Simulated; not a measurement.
Worked example: the barrier

An elementary step of C3H10Si, singlet (C₃H₁₀Si (C[SiH](C)C) → C₂H₆Si (C[Si]C) + CH₄; bonds formed: C2–H3; bonds broken: Si1–C2, Si1–H3). “Start” is the structure reached by relaxing down from the saddle towards the reactants; PBE0-D4/def2-TZVP structures. The saddle:

| atom | x (Å) | y (Å) | z (Å) |
| --- | --- | --- | --- |
| Si1 | -0.6224 | -0.2198 | 0.0720 |
| C2 | 0.8458 | -1.6252 | -0.3806 |
| H3 | 0.9472 | -0.1208 | -0.1753 |
| C4 | -0.2743 | 0.6008 | 1.7630 |
| C5 | -0.7926 | 1.0570 | -1.3405 |
| H6 | 0.4354 | -2.0556 | -1.2919 |
| H7 | 1.9191 | -1.4693 | -0.5331 |
| H8 | 0.7212 | -2.3179 | 0.4494 |
| H9 | -1.2186 | 0.7630 | 2.2876 |
| H10 | 0.2481 | 1.5566 | 1.6934 |
| H11 | 0.3228 | -0.0739 | 2.3826 |
| H12 | -0.4459 | 0.6151 | -2.2786 |
| H13 | -1.8471 | 1.3079 | -1.4772 |
| H14 | -0.2387 | 1.9820 | -1.1708 |

Program: an electronic-structure code. Basis: def2-TZVPP and def2-QZVPP. Cores are frozen in the correlated methods.

Energies in eV:

| quantity | saddle | start |
| --- | --- | --- |
| Hartree–Fock, triple zeta (X = 3) | -11109.47710 | -11114.41197 |
| Hartree–Fock, quadruple zeta (X = 4) | -11109.87948 | -11114.81909 |
| MP2 correlation, X = 3 | -19.04623 | -18.23732 |
| MP2 correlation, X = 4 | -20.21326 | -19.40393 |
| CCSD(T) correlation, X = 3 | -21.41693 | -20.53207 |

Work out the barrier at the basis limit: extrapolate Hartree–Fock as E(X) = E∞ + A exp(−7.88 √X) and the MP2 correlation as E(X) = E∞ + B X^−2.97 (the exponents that Neese and Valeev fitted for def2-TZVPP and QZVPP), then add CCSD(T) − MP2 in triple zeta.

Each step is linear, so take the differences first (saddle − start): Hartree–Fock 4.93487 (X = 3) and 4.93961 (X = 4); MP2 correlation -0.80891 and -0.80933; CCSD(T) correlation -0.88486.
Two points give E∞ = E(4) + w [E(4) − E(3)], with w = 1/(exp(7.88 (2 − √3)) − 1) = 0.1377 for Hartree–Fock and w = 1/((4/3)^2.97 − 1) = 0.7407 for the correlation.
Hartree–Fock: 4.93961 + 0.1377 × 0.00474 = 4.9403 eV.
MP2 correlation: -0.80933 + 0.7407 × (-0.00042) = -0.8096 eV.
CCSD(T) − MP2: -0.88486 − (-0.80891) = -0.0759 eV.
Sum: 4.9403 + (-0.8096) + (-0.0759) = 4.0548 eV, or 93.51 kcal/mol. Plain CCSD(T) in triple zeta gives 4.0500 eV, so the larger basis shifts the result by 0.0048 eV.

No T1 diagnostic of these runs exceeds 0.016. The restricted Hartree–Fock reference is unstable towards an unrestricted one at one or more of these structures.

Losses and insertions of silylenes and their heavier kin drive the gas-phase chemistry of silicon and germanium vapour deposition.

For scale, one of the runs: CCSD(T)/def2-TZVPP, 275 basis functions, launched by `dft run in.yaml --threads 4 --pin off --events-out ev --progress --plain --max-ram 9574MiB`. Time: 2.8 min of wall clock on 4 CPU threads of an Arm Neoverse V1; the host was shared. Peak host memory: 7.4 GiB.
